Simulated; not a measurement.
A set of 12 reactions (group exchange), with CCSD(T)/CBS values in kJ/mol:

```csv
reaction,ΔE
`BC(=C)C[SiH3]` + `C[SiH3]` → `[SiH3]CC[SiH3]` + `BC=C`,23.8
`NC(=O)CCl` + `[AlH2][Cl]` → `Cl[CH2][AlH][Cl]` + `NC=O`,-23.7
`F[SiH](Cl)I` + `OC(O)(O)Cl` → `Cl[SiH](Cl)I` + `OC(O)(O)F`,19.4
`[F][Cd][O][SiH3]` + `CC#COC` → `COC#C[SiH3]` + `C[O][Cd][F]`,139.1
`[BH2][AlH][S]C` + `F[SiH3]` → `B[SiH2]F` + `C[S][AlH2]`,-5.2
`COC=S` + `N[SiH3]` → `N[SiH2]C=S` + CH₃OH,-16.3
`C=[C](F)[GaH2]` + `CO[SiH](S)Cl` → `S[SiH](Cl)[O][GaH2]` + `C=C(C)F`,-177.9
`[F][Sn][O][SiH3]` + `CC(C)C(C)C` → `CC(C)[SiH3]` + `CC(C)[O][Sn][F]`,148.4
`[OH][Ga]([OH])[O][SiH3]` + `[SiH3]Br` → `[SiH3][SiH2]Br` + `[OH][Ga]([OH])[OH]`,96.1
`C[SiH2][SiH2]C=N` + `C=CCl` → `C[SiH2][SiH2]Cl` + `C=CC=N`,-147.0
`[Cl][Sn]([Cl])([Cl])[Br]` + `C=COCCO` → `[OH][Sn]([Cl])([Cl])[Br]` + `C=COCCCl`,38.8
`BN(C)[SiH2]C` + `O=CO` → `C[SiH2]C(=O)O` + `BNC`,49.4
```

Isolated molecules relaxed with PBE0-D4/def2-TZVP; ΔE leaves out vibrations. CBS: MP2 limit from def2 TZ/QZ plus the TZ coupled-cluster correction, frozen cores. This one scheme is used for every species. Functionals use def2-TZVPP. B3LYP here is the variant with VWN-RPA as its local correlation; programs differ in this. def2 core potentials past Kr. For Br, Cd, Ga, I, Sn outer-core shells are correlated without core-valence functions, which leaves a few kJ/mol of doubt a bond. Scalar relativity is left out up to krypton. Each species was taken in one conformer, which may not be the lowest. Close contacts that the SMILES don't draw, and that count in the energies: Al···Cl 2.46 Å in `Cl[CH2][AlH][Cl]`.

(1) Give the mean, mean absolute and largest difference (level minus CCSD(T)/CBS, kJ/mol) for: PBE0-D4, B3LYP-D4, ωB97M-V, B2PLYP, PBE, B3LYP, MP2/def2-TZVPP, CCSD/def2-TZVPP, CCSD(T)/def2-TZVPP, HF/def2-QZVPP, MP2/def2-QZVPP, SCS-MP2/def2-QZVPP, HF/CBS(def2), CCSD/CBS(def2). (An estimate is asked.)

The largest T1 diagnostic in the set is 0.018, for `C[O][Cd][F]` (customary mark 0.02).

CCSD(T)/CBS is a level of theory with its own doubt, and the functionals carry their triple-zeta basis error, so these figures describe this set and don't rank the functionals.

Answers

(1) The calculation gave: 
| level | mean | mean absolute | largest |
| --- | --- | --- | --- |
| PBE0-D4 | -1.8 | 6.9 | -17.4 |
| B3LYP-D4 | 0.7 | 5.0 | 14.1 |
| ωB97M-V | 0.6 | 3.2 | 9.5 |
| B2PLYP | 1.0 | 3.4 | 15.4 |
| PBE | -3.7 | 11.9 | -26.7 |
| B3LYP | 0.4 | 6.1 | 19.6 |
| MP2/def2-TZVPP | 2.0 | 4.4 | -8.7 |
| CCSD/def2-TZVPP | 1.3 | 2.9 | 6.2 |
| CCSD(T)/def2-TZVPP | 0.8 | 1.9 | 6.2 |
| HF/def2-QZVPP | 5.4 | 11.3 | 33.1 |
| MP2/def2-QZVPP | 1.8 | 4.4 | -8.3 |
| SCS-MP2/def2-QZVPP | 2.4 | 4.1 | 13.5 |
| HF/CBS(def2) | 5.5 | 11.4 | 33.4 |
| CCSD/CBS(def2) | 0.5 | 2.1 | 4.1 |

Wall-clock times of runs on species here (4 to 20 atoms): PBE0-D4/def2-TZVPP single point (48 runs), 0.3 to 10 s each on 2 to 4 threads, plus one NVIDIA H100 GPU for 4 of the runs; wB97M-V/def2-TZVPP single point (48 runs), 0.9 to 27 s each on 2 to 4 threads, plus one NVIDIA H100 GPU for 4 of the runs; PBE0-D4/def2-TZVP relaxation (48 runs), 1.8 s to 3 min each on 2 to 4 threads, plus one NVIDIA H100 GPU for 6 of the runs; PBE0-D4/def2-TZVP vibrational analysis (39 runs), 2.9 s to 7.8 min each on 2 to 4 threads, plus one NVIDIA H100 GPU for one of the runs. They ran on various AMD EPYC, Arm Neoverse and Intel Xeon processors (where recorded). Some hosts and some GPUs were shared, and the program was a development build.
